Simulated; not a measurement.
Values are calculated unless marked as measured or tabulated.
All-electron atom: Pd I in [Ar] 3d10 4s2 4p4 4d10 4f2 (not the ground configuration).

Code: a radial shooting solver on a logarithmic mesh with Libxc functionals. Model: scalar-relativistic Kohn-Sham, PBE, spin-unpolarised, spherical densities, finite nucleus; Fermi nuclear charge, rms radius 4.5318 fm.

Energy parts (eV):
total: -137179.853
kinetic: 142285.281
electron-nucleus: -330505.526
Hartree: 54929.796
exchange-correlation: -3889.404

Orbitals (lengths in bohr, moments of r in powers of bohr; r(max) is where P^2 peaks; r(90%) holds 90 % of the orbital's charge):
| orbital | occ. | eigenvalue (eV) | <r^2> | r(90%) | r(max) |
|---|---|---|---|---|---|
| 1s | 2 | -24192.67 | 0.001371 | 0.0571 | 0.02066 |
| 2s | 2 | -3553.242 | 0.02256 | 0.214 | 0.1168 |
| 2p | 6 | -3188.530 | 0.01776 | 0.196 | 0.09338 |
| 3s | 2 | -660.7973 | 0.1645 | 0.559 | 0.3418 |
| 3p | 6 | -540.8332 | 0.1664 | 0.570 | 0.3350 |
| 3d | 10 | -350.1771 | 0.1524 | 0.566 | 0.2824 |
| 4s | 2 | -107.6183 | 0.9934 | 1.36 | 0.8476 |
| 4p | 4 | -72.9368 | 1.199 | 1.51 | 0.9035 |
| 4d | 10 | -23.3577 | 2.130 | 2.10 | 1.058 |
| 4f | 2 | -0.6203 | 127.0 | 15.5 | 9.528 |

The highest occupied level is 4f at -0.620 eV. Summed over all electrons, <r^2> = 285.1 bohr^2, which gives a Langevin (diamagnetic) susceptibility term of -226 x 10^-6 cm^3/mol. The density falls to 0.001 e/bohr^3 at r = 3.41 bohr. The electron density at the nucleus is 1.36e+05 e/bohr^3 (large components only).

Cost: the run behind this took 0.17 s (wall time) on one thread of Arm Neoverse N1. The host was shared, so the time is rough.
